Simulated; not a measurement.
Results of a calculation; reference values are marked as such.
Md85+, configuration [Ne] 3s2 3p4. Code: a radial shooting solver on a logarithmic mesh with Libxc functionals. Model: non-relativistic Kohn-Sham, LB94 model potential, spin-polarised, spherical densities, point nucleus; open shells are filled with parallel spins first (spin-orbit coupling, left out, can overturn this in heavy ions); relativity is left out, which matters for an element this heavy.

Radial electron density D(r) = 4 pi r^2 rho(r):

```
   r/bohr * D(r) (the largest magnitude, 162, reaches the edge; | marks zero)
0.0005558 |*
0.0006898 |*
0.0008561 | *
 0.001063 |  *
 0.001319 |   *
 0.001637 |     *
 0.002031 |        *
 0.002521 |           *
 0.003129 |                *
 0.003914 |                     *
 0.004858 |                           *
 0.006029 |                                 *
 0.007483 |                                       *
 0.009287 |                                          *
  0.01153 |                                           *
  0.01431 |                                          *
  0.01775 |                                       *
  0.02204 |                                       *
  0.02757 |                                            *
  0.03421 |                                                   *
  0.04246 |                                                      *
   0.0527 |                                                *
  0.06541 |                                  *
  0.08118 |                     *
   0.1007 |                  *
    0.125 |                   *
   0.1552 |               *
   0.1942 |       *
    0.241 | *
   0.2991 *
   0.3712 *
   0.4606 *
```

D(r) has 3 maxima, at r = 0.0110, 0.0418, 0.123 bohr, and minima at 0.0200, 0.0976 bohr, inside which lie 2.00, 10.58 electrons.

Run time: the calculation behind this took 0.09 s of wall time on one thread (processor not recorded).
